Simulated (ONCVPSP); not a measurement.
thorium, ONCV: configuration errors across variants

* Element: thorium (Th)
* Generator: ONCVPSP 4.0.1
* Type: optimised norm-conserving Vanderbilt (ONCV)
* Functional: LDA (Perdew-Zunger)
* Relativity: scalar-relativistic
* Frozen core: [Xe] 4f14 5d10
* Valence charge: 12
* Reference configuration: 6s2 6p6 6d2 7s1.75 7p0.25
* Partial waves: 6s+7s: rc 2.65 bohr, ncon 4, nbas 9, qcut 6 1/bohr, 2 projectors; 6p+7p: rc 3.50 bohr, ncon 4, nbas 7, qcut 4.3 1/bohr, 3 projectors, debl 0.6 Ha; 6d: rc 2.85 bohr, ncon 4, nbas 7, qcut 3.9 1/bohr, 3 projectors, debl 2.2 Ha; f scattering state at 0.41 Ha: rc 3.50 bohr, ncon 3, nbas 7, qcut 3.3 1/bohr, 2 projectors, debl 1.1 Ha
* Local potential: polynomial inside 2.05 bohr (lpopt 5, dvloc0 0 Ha)
* Core correction: none

In the f channel the program set the typed energies aside and used -0.159, 0.941 Ha.

All-electron excitation energies from the reference (eV): (1) 6s2 6p6 6d2 7s2 7p0 -0.814; (2) 6s2 6p6 6d2 7s1 7p0 6.281; (3) 6s2 6p6 6d2 7s0 7p0 18.761; (4) 6s2 6p6 6d2 7s0 7p1 10.390.

2 further variants failed, have other tests or another functional or relativity, and are left out.

Errors AE − PS in meV (a dash: test not solved or not reliable):

```tsv
change	(1)	(2)	(3)	(4)	bound ghosts	GHOST(+) flags above zero
base	+0.1	-2.4	-7.5	-2.6	none	s
core correction Teter function, parameters optimised by the program	+0.1	-2.8	-9.9	-4.0	none	s
all radii scaled by about 1.14 (s 3.02, p 3.98, d 3.24, f 3.98 bohr); local potential polynomial inside 2.34 bohr (lpopt 5, dvloc0 0 Ha)	+0.1	-2.7	-9.1	-3.5	none	none
p: nproj 4	+0.1	-2.4	-7.5	-2.6	none	s, p
p: qcut 3.9	+0.1	-2.4	-7.6	-2.7	none	s
d: debl 1.3	+0.1	-2.4	-7.5	-2.6	none	s
p: rc 3.34	+0.1	-2.4	-7.5	-2.7	none	s
s: qcut 6.6; p: qcut 4.8; d: qcut 4.3; f: qcut 3.7	+0.1	-2.3	-6.7	-2.2	none	s
```

Give the same row for: local potential polynomial inside 2.05 bohr (lpopt 5, dvloc0 8.5 Ha).

+0.1, -2.5, -7.8, -2.9; bound ghosts: none; GHOST(+) flags above zero: s.

Timing: 9 timed runs behind this took 6.6 to 8.1 s of wall time each (median 7.5 s), on one thread (processor not recorded).
